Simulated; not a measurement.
Pulling on the I1–H2 bond in HI (multiplicity 1 held). Energies count from the point at 1.615 Å.


R- and RO- levels are restricted; in cc, def2 and unpolarised 6-31G sets they are followed outwards from rest. Unrestricted levels (U-) break spin symmetry where that is lower. Levels need not reach the same state.

Correlated levels freeze the cores. Filled d and f shells under p-block atoms count as core.

The values were computed with an electronic-structure code.  In def2 rows elements past Kr take small-core potentials, without spin–orbit coupling.

Problem. One of these levels gives 65.01 kcal/mol for the energy at R = 6.462 Å. Which?
(A) U-HF/def2-SVP
(B) U-SCS-MP2/def2-SVP
(C) R-CCSD(T)/def2-SVP
(D) R-SCS-MP2/def2-SVP

Solution. C, R-CCSD(T)/def2-SVP. The others give 51.83 (U-HF/def2-SVP), 17.79 (R-SCS-MP2/def2-SVP), 71.31 (U-SCS-MP2/def2-SVP). This far out restricted coupled cluster breaks down: R-CCSD(T) has fallen below U-CCSD(T) in the same basis, so its 65.01 kcal/mol, like the far lower R-SCS-MP2 value, reflects a failure of the method and is not the bond's true energy.

Doubts at one or more of the structures used: a spin-contaminated determinant (U-HF/def2-SVP, U-SCS-MP2/def2-SVP); a restricted determinant that unrestricted orbitals would lower (R-SCS-MP2/def2-SVP, R-CCSD(T)/def2-SVP); other coupled-cluster roots lie near (R-CCSD(T)/def2-SVP).
